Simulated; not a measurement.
**Competing steps**

Reactants: CH₇NOSi ([CH3][O][SiH2][NH2]) (brackets give SMILES or just the links). Saddle points were found for several chosen steps; others may exist. Gas-phase electronic energies, without zero-point energy, by CCSD(T) at an estimated basis limit (MP2 extrapolated from triple and quadruple zeta, plus CCSD(T) − MP2 in triple zeta); the program, def2-TZVPP and QZVPP, frozen cores, on PBE0-D4/def2-TZVP structures. Extrapolation: Hartree–Fock as exp(−7.88 √X), correlation as X^−2.97. No counterpoise correction.

Task: Rank the steps by the energy of their saddle points, lowest first, and give each saddle's height above the lowest. (Judge from chemistry; the value comes from the calculation.)
A. ring closure by C–H transfer, to CH₄OSi ([CH2]1[O][SiH2]1) + NH₃ (breaks or loosens C–H, N–Si; forms C–Si, H–N)
B. β-hydrogen elimination, to SiNH₅ ([NH2][SiH3]) + CH₂O ([CH2][O]) (breaks or loosens C–H, O–Si; forms H–Si)

Result: By the calculation: A (0.000 eV), B (0.100 eV). Heights count from the lowest.

The lowest of these saddles lies at 3.151 eV relative to the reactant.

Task: Does the lowest of these saddles lead to the lowest end structure (the products still in contact)? (Judge from chemistry; the calculation decides.)

Result: Computed: No: the step over a higher saddle ends lower. Relative to the reactant, the ends lie at 2.204 (CH₄OSi ([CH2]1[O][SiH2]1) + NH₃); 2.115 (SiNH₅ ([NH2][SiH3]) + CH₂O ([CH2][O])) eV.

The T1 diagnostic stays at or below 0.016.

For scale, one of the runs: CCSD(T)/def2-TZVPP, 233 basis functions (an equivalent command: `dft run in.yaml --threads 4`). Hardware: 4 CPU threads, shared host. Wall time 100 s; peak host memory 4.2 GiB.

Hardware for the timed runs behind this: 4 threads of Arm Neoverse V2 (where recorded). Some machines were shared with other jobs. The program was a development build.
